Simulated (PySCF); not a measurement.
C5H8F4S.
SMILES with atom numbers: `[CH3:1][S:2][C@@H:3]([C@@H:4]([CH3:5])[F:6])[C:7]([F:8])([F:9])[F:10]` (hydrogens: H11, H12, H13 on C1; H14 on C3; H15 on C4; H16, H17, H18 on C5)

Level of theory: PBE0-D3(BJ)/def2-SVP geometry optimisation, gas phase in PySCF 2.14.0.

Give the optimised bond lengths and angles.

| bond | length (pm) |
| --- | --- |
| C1–S2 | 181.0 |
| S2–C3 | 181.6 |
| C3–C4 | 152.9 |
| C4–C5 | 150.8 |
| C4–F6 | 138.2 |
| C3–C7 | 152.4 |
| C7–F8, C7–F10 | 133.1 |
| C7–F9 | 134.2 |
| C1–H11, C1–H12, C1–H13 | 109.7 |
| C3–H14 | 110.3 |
| C4–H15 | 110.4 |
| C5–H16, C5–H17, C5–H18 | 109.9 |

Bonds in one row agree within 1 pm and their mean is given. A selection of angles:
| angle | degrees |
| --- | --- |
| S2–C1–H11 | 111.7 |
| S2–C1–H12 | 104.6 |
| H11–C1–H12 | 109.1 |
| C1–S2–C3 | 104.5 |
| S2–C3–C4 | 116.2 |
| S2–C3–C7 | 113.1 |
| S2–C3–H14 | 102.3 |
| C4–C3–C7 | 112.4 |
| C4–C3–H14 | 106.7 |
| C7–C3–H14 | 104.5 |
| C3–C4–C5 | 113.7 |
| C3–C4–F6 | 109.5 |
| C3–C4–H15 | 107.4 |
| C5–C4–F6 | 109.2 |
| C5–C4–H15 | 110.1 |
| F6–C4–H15 | 106.6 |
| C4–C5–H16 | 110.6 |
| C4–C5–H18 | 109.4 |
| H16–C5–H17 | 108.4 |
| H17–C5–H18 | 109.4 |
| C3–C7–F8 | 112.8 |
| C3–C7–F9 | 110.0 |
| C3–C7–F10 | 111.6 |
| F8–C7–F9 | 107.2 |

Dihedral angles: C1–S2–C3–C4 -63° (synclinal); S2–C3–C4–C5 -56° (synclinal); S2–C3–C7–F8 -68° (synclinal).

Of the pairs four or more bonds apart, F6···H13 is among the closest relative to their van der Waals radii: 2.35 Å, 88 % of the sum of Bondi's values. The 4 C–F bonds span 1.329 Å (C7–F10, drawn single) to 1.382 Å (C4–F6, drawn single), a spread of 0.053 Å. The C–C distances run from 1.508 Å (C4–C5, drawn single) to 1.529 Å (C3–C4, drawn single), a spread of 0.021 Å.

Point group: C1 (no symmetry element, even within 0.4 Å). No frequency check. The numbers are those of one conformer.

Timing: the PBE0-D3(BJ)/def2-SVP geometry optimisation behind this (18 atoms in its input) took 3.9 min of wall time on one thread of Intel Xeon Platinum 8259CL, with a peak memory of 0.88 GiB. The host was shared with other jobs, which can slow a run.
